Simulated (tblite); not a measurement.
Compound: C₆H₉FN₂Si.
Numbering: `[N:1]#[C:2][C@@H:3]1[CH2:4][CH2:5][NH:6][SiH2:7]/[C:8]1=[CH:9]/[F:10]` (hydrogens: H11 on C3; H12, H13 on C4; H14, H15 on C5; H16 on N6; H17, H18 on Si7; H19 on C9)

The geometry is computed with GFN2-xTB (gas phase).

(1) What internal coordinates does the optimisation give?

Results:

(1) 
```
   bond  length (Å)   order
  N1≡C2       1.143  triple
  C2–C3       1.444  single
  C3–C4       1.538  single
  C4–C5       1.526  single
  C5–N6       1.452  single
 N6–Si7       1.717  single
 Si7–C8       1.883  single
  C8=C9       1.319  double
 C9–F10       1.351  single
  C3–C8       1.509  single
 C3–H11       1.098  single
 C4–H12       1.092  single
 C4–H13       1.092  single
 C5–H14       1.099  single
 C5–H15       1.095  single
 N6–H16       1.008  single
Si7–H17       1.471  single
Si7–H18       1.461  single
 C9–H19       1.079  single
```

Orders are formal, as drawn. A selection of angles:
```
      angle  degrees
   N1–C2–C3    179.0
   C2–C3–C4    110.4
   C2–C3–C8    108.4
  C2–C3–H11    107.5
   C4–C3–C8    110.9
  C4–C3–H11    109.3
  C8–C3–H11    110.3
   C3–C4–C5    113.1
  C3–C4–H12    108.1
  C3–C4–H13    109.2
  C5–C4–H12    109.0
  C5–C4–H13    108.7
 H12–C4–H13    108.7
   C4–C5–N6    110.9
  C4–C5–H14    109.4
  C4–C5–H15    108.4
  N6–C5–H14    111.8
  N6–C5–H15    108.4
 H14–C5–H15    107.8
  C5–N6–Si7    122.6
  C5–N6–H16    111.9
 Si7–N6–H16    117.8
  N6–Si7–C8    101.6
 N6–Si7–H17    117.1
 N6–Si7–H18    106.3
 C8–Si7–H17    107.6
 C8–Si7–H18    112.1
H17–Si7–H18    111.8
  Si7–C8–C9    122.7
  C3–C8–Si7    115.9
   C3–C8–C9    121.4
  C8–C9–F10    123.2
  C8–C9–H19    125.2
 F10–C9–H19    111.6
```

Dihedral angles: C2–C3–C4–C5 -55° (synclinal); C3–C4–C5–N6 -64° (synclinal); C4–C5–N6–Si7 52° (synclinal); C5–N6–Si7–C8 -35° (synclinal); N6–Si7–C8–C9 -147° (anticlinal); Si7–C8–C9–F10 -179° (antiperiplanar); C2–C3–C8–Si7 71° (synclinal).

The 5 C–C bonds span 1.319 Å (C8=C9, drawn double) to 1.538 Å (C3–C4, drawn single), a spread of 0.219 Å. Si7 (SiH2 silicon) is distorted tetrahedral (angles from 101.6° to 117.1°). The 6-membered ring C3–C4–C5–N6–Si7–C8 has internal angles of 101.6° to 122.6° (sum 675°, against 720° for a flat polygon); it is puckered, 0.22 Å rms from its mean plane, widest ring torsion 65°. N6 (silicon-bound nitrogen) has angles 122.6°, 117.8° and 111.9°, sum 352.3°, 0.22 Å off the plane of its three neighbours. Of the pairs four or more bonds apart, C2···H14 is among the closest relative to their van der Waals radii: 2.58 Å, 89 % of the sum of Bondi's values. The C–N distances run from 1.143 Å (N1≡C2, drawn triple) to 1.452 Å (C5–N6, drawn single), a spread of 0.309 Å.

Point group: C1 (no symmetry element, even within 0.4 Å). Its GFN2-xTB frequencies are all real (lowest 42 cm⁻¹). The numbers are those of one conformer.

Wall-clock times with 19 atoms in the input: GFN2-xTB geometry optimisation, 0.97 s; GFN2-xTB harmonic vibrations run, 1.5 s. They ran on one thread of Arm Neoverse N1. This isn't a like-for-like benchmark. The hosts were shared, so the times are rough.
